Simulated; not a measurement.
A set of 12 reactions (substitution), with CCSD(T)/CBS values in kJ/mol:

| reaction | ΔE |
| --- | --- |
| `COB(Br)OC` + `C[Si]O` → `CO[Si]C` + `COB(O)Br` | 3.3 |
| `NCSP` + CH₃NH₂ → `CNCN` + `PS` | 15.5 |
| `CO[SiH2][SiH3]` + `N=C(O)F` → `C/N=C(/O)F` + `O[SiH2][SiH3]` | -23.1 |
| `CB1C=N1` + `BSC(O)O` → `BSC(O)OC` + `B1C=N1` | 92.1 |
| `C[O][K]` + `C=CC(=O)O` → `C=CC(=O)OC` + `[OH][K]` | -16.1 |
| `C=[CH][SnH2][CH3]` + `[NH2][InH2]` → `C=C[NH][InH2]` + `[CH3][SnH3]` | 22.4 |
| `CC(C)CC(=O)O` + NH₃ → `CC(C)CN` + `O=CO` | 66.9 |
| `CC#CCCC` + `N[AsH2]` → `CC[AsH]N` + `CC#CC` | -20.1 |
| `C=[CH][SnH2][CH3]` + `C[SiH2]O` → `C=CO[SiH2]C` + `[CH3][SnH3]` | 49.1 |
| `[SiH3][SiH2]C[TeH]` + `BN` → `BNC[TeH]` + `[SiH3][SiH3]` | 73.7 |
| `COC(C)F` + `[OH][Al]([OH])[Cl]` → `C[O][Al]([OH])[Cl]` + `CC(O)F` | 19.4 |
| `ClCCl` + HBr → `ClCBr` + HCl | -7.2 |

Computed with an electronic-structure code on PBE0-D4/def2-TZVP structures; ΔE is electronic, products minus reactants. CBS: MP2 limit from def2 TZ/QZ plus the TZ coupled-cluster correction, frozen cores. This one scheme is used for every species. Functionals use def2-TZVPP. B3LYP here is the variant with VWN-RPA as its local correlation; programs differ in this. def2 core potentials past Kr. For As, Br, In, K, Sn, Te outer-core shells are correlated without core-valence functions, which leaves a few kJ/mol of doubt a bond. Scalar relativity is left out up to krypton. Each species was taken in one conformer, which may not be the lowest.

Question: Give the mean, mean absolute and largest difference (level minus CCSD(T)/CBS, kJ/mol) for: PBE-D4, ωB97X-V, ωB97M-V, B2PLYP, PBE, PBE0, B3LYP, MP2/def2-TZVPP, CCSD/def2-TZVPP, HF/def2-QZVPP, MP2/def2-QZVPP, SCS-MP2/def2-QZVPP, MP2/CBS(def2), CCSD/CBS(def2). (Best estimate.)

Answer: Computed: 
| level | mean | mean absolute | largest |
| --- | --- | --- | --- |
| PBE-D4 | -3.7 | 7.1 | -20.6 |
| ωB97X-V | -2.9 | 5.5 | -17.7 |
| ωB97M-V | -1.6 | 3.8 | -14.5 |
| B2PLYP | -2.8 | 4.4 | -11.6 |
| PBE | -4.1 | 8.0 | -20.5 |
| PBE0 | -3.0 | 6.9 | -18.7 |
| B3LYP | -4.4 | 7.4 | -18.1 |
| MP2/def2-TZVPP | 0.1 | 1.5 | -3.1 |
| CCSD/def2-TZVPP | -1.5 | 3.5 | -7.7 |
| HF/def2-QZVPP | -3.7 | 9.1 | -17.5 |
| MP2/def2-QZVPP | 0.8 | 2.4 | 4.7 |
| SCS-MP2/def2-QZVPP | -0.5 | 0.8 | -2.2 |
| MP2/CBS(def2) | 1.5 | 3.5 | 7.1 |
| CCSD/CBS(def2) | -0.1 | 0.9 | -3.1 |

The largest T1 diagnostic in the set is 0.016, for `O=CO` (customary mark 0.02).

CCSD(T)/CBS is a level of theory with its own doubt, and the functionals carry their triple-zeta basis error, so these figures describe this set and don't rank the functionals.

Wall times of runs on species here (2 to 17 atoms): PBE-D4/def2-TZVPP single point (46 runs), 0.25 to 25 s each on 2 to 4 threads, plus one NVIDIA H100 GPU for 5 of the runs; B97M-V/def2-TZVPP single point (39 runs), 0.7 to 19 s each on 2 to 4 threads, plus one NVIDIA H100 GPU for 2 of the runs; MP2/def2-QZVPP single point (34 runs), 4.7 to 53 s each on 2 to 4 threads, plus one NVIDIA H100 GPU for 5 of the runs; PBE0-D4/def2-TZVP vibrational analysis (39 runs), 1.5 s to 4.1 min each on 2 to 4 threads, plus one NVIDIA H100 GPU for 2 of the runs. They ran on various AMD EPYC, Arm Neoverse and Intel Xeon processors (where recorded). Some hosts and some GPUs were shared with other jobs. The program was a development build.
